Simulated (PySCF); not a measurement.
Compound: (MeGaS)3 ring, C3H9Ga3S3.
Structure used (PBE0-D3(BJ)/def2-SVP), in Å, numbered top down from 1:
```
atom  x, y, z in Å
Ga1   -1.436    0.127   -1.546
C2    -2.787    0.228   -2.958
S3    -1.134    1.960   -0.356
Ga4    0.312    1.653    1.287
C5     0.488    3.119    2.572
S6     1.597   -0.105    1.654
Ga7    1.173   -1.744    0.235
C8     2.265   -3.359    0.409
S9    -0.374   -1.797   -1.338
H10   -3.309   -0.733   -3.064
H11   -3.514    1.024   -2.745
H12   -2.291    0.456   -3.915
H13   -0.333    3.055    3.303
H14    0.417    4.092    2.065
H15    1.442    3.052    3.113
H16    3.329   -3.091    0.488
H17    1.982   -3.898    1.326
H18    2.117   -4.023   -0.454
```

Method used: PySCF, TDDFT CAM-B3LYP/def2-SVPD, vertical, gas phase, core orbitals frozen in the response. The CAM-B3LYP/def2-SVPD calculation is non-relativistic and has no spin–orbit coupling, an omission that weighs most on gallium.

Transition dipole moments from the ground state, in atomic units and in the frame of the coordinates above (overall signs are arbitrary), for the states with f of 0.002 or more among the lowest 9:

```csv
state,E (eV),μx,μy,μz
S2,5.591,0.110,-0.003,0.108
S3,5.696,-0.005,0.176,-0.041
S4,5.744,0.144,0.228,0.290
S5,5.756,-0.212,0.225,-0.097
S6,5.776,0.194,-0.249,0.074
S7,5.798,0.146,0.171,0.238
S8,5.827,-0.162,0.130,-0.089
S9,5.832,0.070,-0.202,-0.035
```

Problem. Work out the oscillator strengths.

Solution. f = (2/3) ΔE |μ|² with ΔE in hartree (27.2114 eV).

| state | \|μ\|² (au) | \|μ\| (D) | f |
| --- | --- | --- | --- |
| S2 | 0.024 | 0.39 | 0.003 |
| S3 | 0.033 | 0.46 | 0.005 |
| S4 | 0.157 | 1.01 | 0.022 |
| S5 | 0.105 | 0.82 | 0.015 |
| S6 | 0.105 | 0.83 | 0.015 |
| S7 | 0.107 | 0.83 | 0.015 |
| S8 | 0.051 | 0.57 | 0.007 |
| S9 | 0.047 | 0.55 | 0.007 |

Problem. What angle do the transition dipoles of S4 and S7 make?

Solution. |cos θ| = |μa·μb| / (|μa| |μb|) = 0.99, so θ ≈ 6° (taken between 0 and 90°, since the signs are arbitrary).

Problem. How is the summed strength of these states shared among x, y and z?

Solution. (2/3) Σ ΔE μα² gives 0.024 for x, 0.040 for y and 0.025 for z, 0.089 in all.

S8/S9 coincide within about 0.01 eV; within a degenerate level the directions of the single components are arbitrary.

On 2 threads, AMD EPYC 9R45 (x86_64) (shared host), this took 1.9 min wall, 4.1 min CPU (grids of density and orbitals included) and 2.8 GiB of memory at its peak.

One conformer stands for the species.
